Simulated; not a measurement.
Cost and result up the ladder for cis-FeH2(CO)4 (C₄H₂FeO₄) (11 atoms). Charge 0, multiplicity 1. Geometry: B3LYP-D4/def2-SVP.

```xyz
11

C    -0.366   -1.682   -0.346
C    -1.549    0.774    0.289
C     0.385    0.618   -1.674
C     0.642   -0.132    1.705
Fe    0.095    0.045    0.003
O    -0.609   -2.775   -0.570
O    -2.559    1.272    0.477
O     0.655    1.016   -2.710
O     1.070   -0.198    2.761
H     0.691    1.417    0.262
H     1.545   -0.356   -0.196
```

The program on 4 threads of Arm Neoverse V1 on a shared host. Times are rough, and most runs start from the orbitals of an earlier one. PBE0-D4/def2-TZVP serves as the yardstick here, not as an exact answer. Differences are given only for rows in sets of like size (and for xTB, whose basis is part of the method), since another set adds its own error. Binding counts from free atoms at the same level (C triplet, Fe quintet, O triplet, H doublet; other spins of the atoms weren't run), without zero-point energy or a counterpoise term.

Correlated methods freeze 13 core orbitals; core or outer-core shells of Fe are correlated, in sets that lack core-valence functions. No other spin state of charge 0 was run.

Correlated methods converge slowly with the basis.

```csv
level,functions,binding energy per atom (eV),difference from PBE0-D4/def2-TZVP (eV),remarks
HF/def2-TZVP,305,2.63,-2.37,–
revPBE-D4/def2-TZVP,305,5.25,0.24,–
PBE0-D4/def2-SVP,153,5.07,–,–
r2SCAN-D4/def2-TZVP,305,5.17,0.17,–
MP2/def2-TZVP,305,5.27,0.26,test for broken spin undecided
PBE-D4/def2-SVP,153,5.57,–,–
PBE0-D4/def2-TZVP,305,5.01,0.00,–
PBE-D4/def2-TZVP (with forces),305,5.46,0.45,–
```

(1) Estimate how long each takes.

## Answers

(1) PBE-D4/def2-SVP 1.9 s; PBE0-D4/def2-SVP 2.9 s; revPBE-D4/def2-TZVP 3.9 s; PBE-D4/def2-TZVP (with forces) 5.5 s; HF/def2-TZVP 7 s; PBE0-D4/def2-TZVP 8 s; r2SCAN-D4/def2-TZVP 8 s; MP2/def2-TZVP 11 s. On shared hardware such times vary by a factor of up to 3.
